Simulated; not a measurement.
Md, configuration [Rn] 5f13 7s2 (the NIST ground configuration). Calculated with a radial shooting solver on a logarithmic mesh with Libxc functionals: scalar-relativistic Kohn-Sham, LDA (Slater exchange, Perdew-Wang correlation), spin-unpolarised, spherical densities, finite nucleus; Fermi nuclear charge, rms radius 5.89 fm (estimated from 0.836 A^(1/3) + 0.57 fm).

Unscreened Slater integrals over Kohn-Sham orbitals (hartree). Empty in this configuration: 7p.

| integral | value |
|---|---|
| F0(7s,7s) | 0.24040 |
| F0(7s,5f) | 0.30875 |
| G3(7s,5f) | 0.014670 |
| F0(7s,6p) | 0.30004 |
| G1(7s,6p) | 0.029345 |
| F0(7s,6s) | 0.30652 |
| G0(7s,6s) | 0.0096051 |
| F0(7s,7p) | 0.17524 |
| G1(7s,7p) | 0.082973 |
| F0(5f,5f) | 0.84442 |
| F2(5f,5f) | 0.41167 |
| F4(5f,5f) | 0.26717 |
| F6(5f,5f) | 0.19571 |
| F0(5f,6p) | 0.64840 |
| F2(5f,6p) | 0.27548 |
| G2(5f,6p) | 0.17694 |
| G4(5f,6p) | 0.12969 |
| F0(5f,6s) | 0.77084 |
| G3(5f,6s) | 0.23406 |
| F0(5f,7p) | 0.19403 |
| F2(5f,7p) | 0.019836 |
| G2(5f,7p) | 0.0047269 |
| G4(5f,7p) | 0.0040852 |
| F0(6p,6p) | 0.56778 |
| F2(6p,6p) | 0.30785 |
| F0(6p,6s) | 0.63115 |
| G1(6p,6s) | 0.37698 |
| F0(6p,7p) | 0.19122 |
| F2(6p,7p) | 0.030612 |
| G0(6p,7p) | 0.0047673 |
| G2(6p,7p) | 0.0063045 |
| F0(6s,6s) | 0.73193 |
| F0(6s,7p) | 0.19333 |
| G1(6s,7p) | 0.0084430 |
| F0(7p,7p) | 0.14703 |
| F2(7p,7p) | 0.077437 |

Derived for the open shells (J is the average intra-shell exchange parameter used in DFT+U). 5f: F4/F2 = 0.649, F6/F2 = 0.475, J = (286 F2 + 195 F4 + 250 F6)/6435 = 0.03400 hartree.

Timing: the calculation behind this took 0.27 s of wall time on one thread (processor not recorded).
